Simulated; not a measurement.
The uranium ion U4+, 88 electrons, occupied as [Rn] 5f2 (the NIST ground configuration). All-electron calculation, Dirac Kohn-Sham, PBE, spin-unpolarised, spherical densities, finite nucleus; open shells fill j = l - 1/2 first; Fermi nuclear charge, rms radius 5.8571 fm. Program: a radial shooting solver on a logarithmic mesh with Libxc functionals.

Normalised radial functions P(r) = r R(r) (large component), r in bohr:

```
   r/bohr * 5f7/2 (the largest magnitude, 0.909, reaches the edge; | marks zero)
0.0008446                             *
 0.001136                             *
 0.001515                             *
 0.002036                             *
 0.002738                             *
 0.003651                             *
 0.004909                             *
   0.0066                             *
 0.008803                             *
  0.01184                             *
  0.01591                             *
  0.02122                             *
  0.02853                             *
  0.03836                             *
  0.05117                             |*
  0.06879                             | *
  0.09249                             |   *
   0.1234                             |      *
   0.1659                             |          *
    0.223                             |            *
   0.2974                             |           *
   0.3999                             |   *
   0.5376                    *        |
    0.717        *                    |
    0.964  *                          |
    1.296   *                         |
    1.729          *                  |
    2.324                  *          |
    3.125                        *    |
    4.168                            *|
    5.603                             *
```

5f7/2 (empty): eigenvalue -38.997 eV, 1 radial node at r = 0.441 bohr, <r> = 1.34 bohr, 90 % of the charge inside 2.11 bohr.

The run behind this took 0.23 s of wall time on one thread (processor not recorded).
